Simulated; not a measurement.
A set of 12 reactions (isomerisation), with CCSD(T)/CBS values in kJ/mol:

```tsv
reaction	ΔE
`CC1=CCCCC1` → `CC1=C(C)CCC1`	5.5
`CCC(C)(C)C` → `CCCCCC`	16.5
`C[C](O)([AlH2])[SiH3]` → `C[SiH2][Al]([CH3])[OH]`	-315.7
`CO[SiH](F)[SeH]` → `F[SiH2]OC[SeH]`	104.7
`OC1=N[SiH2]C[SiH2]1` → `C[SiH]1N=C[SiH2]O1`	-190.4
`CCC(C)(C)C` → `CC(C)C(C)C`	6.6
`CC1=CCCCC1` → `CCC1=CCCC1`	19.7
`CCC(C)(C)C` → `CCC(C)CC`	12.5
`CC[C@H](C)O[C@@H](C)CC` → `CCCCC(CC)CO`	1.4
`Cc1ccc(C)nc1` → `Cc1cccc(C)n1`	-5.3
`CC[C@H](C)O[C@@H](C)CC` → `CCCCOCCCC`	37.1
`OC1=N[SiH2]C[SiH2]1` → `N[SiH]1C=C([SiH3])O1`	12.2
```

Calculated with an electronic-structure code (gas phase, PBE0-D4/def2-TZVP geometries, no zero-point term in ΔE). CCSD(T)/CBS adds triple-zeta CCSD(T) − MP2 to the extrapolated MP2 energy (def2 sets, frozen cores). DFT in def2-TZVPP. B3LYP here is the variant with VWN-RPA as its local correlation; programs differ in this. For Se outer-core shells are correlated without core-valence functions, which leaves a few kJ/mol of doubt a bond. Scalar relativity is left out up to krypton. Each species was taken in one conformer, which may not be the lowest.

**Question.** Give the mean, mean absolute and largest difference (level minus CCSD(T)/CBS, kJ/mol) for: PBE-D4, r2SCAN-D4, ωB97X-V, ωB97M-V, B2PLYP, PBE, r2SCAN, PBE0, B3LYP, HF/def2-TZVPP, SCS-MP2/def2-TZVPP, CCSD/def2-TZVPP, MP2/def2-QZVPP, HF/CBS(def2). (An estimate is asked.)

**Answer.** The calculation gave: 
```tsv
level	mean	mean absolute	largest
PBE-D4	3.3	7.1	34.8
r2SCAN-D4	2.3	4.2	14.6
ωB97X-V	2.4	4.1	12.0
ωB97M-V	2.2	3.1	10.4
B2PLYP	-1.4	3.1	-6.5
PBE	1.0	7.6	34.3
r2SCAN	1.7	4.2	14.5
PBE0	0.4	6.2	24.9
B3LYP	-2.7	5.3	-13.4
HF/def2-TZVPP	-4.2	6.8	-17.6
SCS-MP2/def2-TZVPP	-0.7	2.0	-5.4
CCSD/def2-TZVPP	-0.7	1.2	-3.2
MP2/def2-QZVPP	0.1	2.2	-4.3
HF/CBS(def2)	-4.7	7.2	-20.7
```

The largest T1 diagnostic in the set is 0.014, for `OC1=N[SiH2]C[SiH2]1` (customary mark 0.02).

CCSD(T)/CBS is a level of theory with its own doubt, and the functionals carry their triple-zeta basis error, so these figures describe this set and don't rank the functionals.

Wall-clock times of runs on species here (10 to 27 atoms): PBE-D4/def2-TZVPP single point (19 runs), 1.8 to 37 s each on 2 to 5 threads, plus one NVIDIA H100 GPU for 15 of the runs; B97M-V/def2-TZVPP single point (13 runs), 2.7 to 27 s each on 2 to 5 threads, plus one NVIDIA H100 GPU for 9 of the runs; MP2/def2-QZVPP single point (19 runs), 4.4 to 43 s each on 2 to 5 threads, plus one NVIDIA H100 GPU for 15 of the runs; PBE0-D4/def2-TZVP vibrational analysis (4 runs), 2 to 4.7 min each on 4 threads. They ran on various AMD EPYC, Arm Neoverse and Intel Xeon processors. The hosts and some GPUs were shared, so the times are rough. The program was a development build.
